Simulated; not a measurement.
The numbers below are computed, except where a source is named.
Ag2+, configuration [Ar] 3d10 4s1 4p6 4d10 (not the ground configuration). Level of theory: scalar-relativistic Kohn-Sham, LDA (Slater exchange, Perdew-Wang correlation), spin-polarised, spherical densities, finite nucleus; open shells are filled with parallel spins first (spin-orbit coupling, left out, can overturn this in heavy ions); Fermi nuclear charge, rms radius 4.5454 fm (a radial shooting solver on a logarithmic mesh with Libxc functionals).

Normalised radial functions P(r) = r R(r), r in bohr:

```
   r/bohr * 3d up, o 4s up, + 4s down (the largest magnitude, 1.73, reaches the edge; | marks zero, & curves that meet)
 0.001071                             *&
 0.001237                             *&
 0.001418                             *&
 0.001637                             *&
 0.001891                             *&
 0.002166                             *&
 0.002502                             * &
 0.002889                             * &
  0.00331                             * &
 0.003823                             * &
 0.004415                             *  &
 0.005099                             *  &
 0.005842                             *  &
 0.006747                             *  &
 0.007791                             *   &
 0.008927                             *   &
  0.01031                             *   &
  0.01191                             *   &
  0.01364                             *   &
  0.01575                             *   &
  0.01819                             *   &
  0.02084                             *   &
  0.02407                             *  &
   0.0278                             |* &
  0.03185                             |*&
  0.03678                             |&
  0.04248                            &| *
  0.04867                           & |  *
  0.05621                         &   |  *
  0.06491                        &    |    *
  0.07437                       &     |     *
  0.08589                      &      |       *
  0.09919                      &      |         *
   0.1146                       &     |            *
   0.1312                         &   |               *
   0.1516                            &|                  *
    0.175                             |  &                  *
   0.2005                             |     &                 *
   0.2316                             |        &                *
   0.2675                             |          &               *
   0.3064                             |         &                *
   0.3539                             |       &                *
   0.4087                             |  &                  *
   0.4683                          &  |                  *
   0.5408                    &        |              *
   0.6245              &              |          *
   0.7155           &                 |      *
   0.8264          &                  |   *
   0.9543           &                 | *
    1.093              &              |*
    1.263                  &          |*
    1.458                     &       *
    1.671                        &    *
     1.93                          &  *
    2.228                            &*
    2.574                            +&
    2.948                             &
    3.405                             &
    3.933                             &
    4.505                             &
    5.203                             &
    6.009                             &
    6.885                             &
    7.951                             &
```

3d up: eigenvalue -385.28 eV, 0 radial nodes, <r> = 0.346 bohr, 90 % of the charge inside 0.548 bohr. 4s up: eigenvalue -120.15 eV, 3 radial nodes at r = 0.0391, 0.157, 0.438 bohr, <r> = 0.904 bohr, 90 % of the charge inside 1.31 bohr. 4s down (empty): eigenvalue -118.95 eV, 3 radial nodes at r = 0.0391, 0.157, 0.438 bohr, <r> = 0.906 bohr, 90 % of the charge inside 1.32 bohr.

The run behind this took 0.16 s of wall time on one thread (processor not recorded).
